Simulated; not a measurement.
The same redistribution along the group F, Cl, Br, I.

Gas-phase electronic energies from the program, PBE0-D4/def2-TZVP geometries. CCSD(T)/CBS adds triple-zeta CCSD(T) − MP2 to the extrapolated MP2 energy (def2 sets, frozen cores). This one scheme is used for every species. Functionals use def2-TZVPP. B3LYP here is the variant with VWN-RPA as its local correlation; programs differ in this. Elements past krypton have def2 core potentials. For Br, I, K outer-core shells are correlated without core-valence functions, which leaves a few kJ/mol of doubt a bond. Scalar relativity is left out up to krypton.

```tsv
reaction	B3LYP-D4 (kJ/mol)
`[F][K]` + `CN(C)[SiH3]` → `C[N](C)[K]` + `F[SiH3]`	82
`[Cl][K]` + `CN(C)[SiH3]` → `C[N](C)[K]` + `[SiH3]Cl`	191
`[K][Br]` + `CN(C)[SiH3]` → `C[N](C)[K]` + `[SiH3]Br`	217
`[K][I]` + `CN(C)[SiH3]` → `C[N](C)[K]` + `[SiH3]I`	234
```

Problem. Give the CCSD(T)/CBS values in the same order. (An estimate is asked.)

Solution. The calculation gave: 79, 192, 213, 231 kJ/mol.

Largest T1 diagnostic: 0.012, for `[F][K]`.

Wall-clock times of runs on species here: PBE0-D4/def2-TZVP vibrational analysis (10 runs), 3.5 s to 2.4 min each. They ran on 2 to 4 threads of various AMD EPYC, Arm Neoverse and Intel Xeon processors (where recorded). Some shared hosts; development build.
